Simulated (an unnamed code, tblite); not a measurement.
Forces on Cu(NCMe)H (C2H4CuN) at its PBE0-D4/def2-SVP geometry. The state is a singlet with charge 0.

The xTB rows come from tblite.

GFN1-xTB (tblite), largest force 0.76 eV/Å:

```xyz
8
positions Å, forces eV/Å
C    -0.215    0.031    0.067    0.507   -0.080   -0.163
C    -1.575    0.255    0.509   -0.142    0.023    0.046
Cu    2.640   -0.427   -0.853    0.605   -0.094   -0.194
N     0.871   -0.147   -0.285   -0.718    0.115    0.232
H    -1.885    1.281    0.265    0.091   -0.274    0.062
H    -1.645    0.110    1.597    0.028    0.037   -0.291
H    -2.254   -0.452    0.010    0.190    0.185    0.129
H     4.061   -0.649   -1.308   -0.561    0.087    0.179
```

GFN2-xTB (tblite), largest force 0.69 eV/Å:

```
C -0.416 0.073 0.138
C 0.323 -0.053 -0.105
Cu -0.645 0.107 0.210
N 0.571 -0.094 -0.186
H 0.142 -0.282 0.045
H 0.079 0.028 -0.308
H 0.241 0.177 0.112
H -0.296 0.045 0.094
```

PBE-D4/def2-TZVP (unnamed code), largest force 1.11 eV/Å:

```
C -0.735 0.121 0.239
C 0.034 -0.006 -0.011
Cu -0.224 0.036 0.072
N 1.042 -0.168 -0.336
H -0.015 -0.017 0.012
H -0.020 0.006 -0.015
H -0.007 0.017 0.016
H -0.075 0.010 0.023
```

Wall time with 8 atoms in the input: PBE-D4/def2-TZVP single point in the unnamed code, 4.7 s on 2 threads, on Arm Neoverse N1. The hosts were shared with other jobs. The unnamed code was a development build.
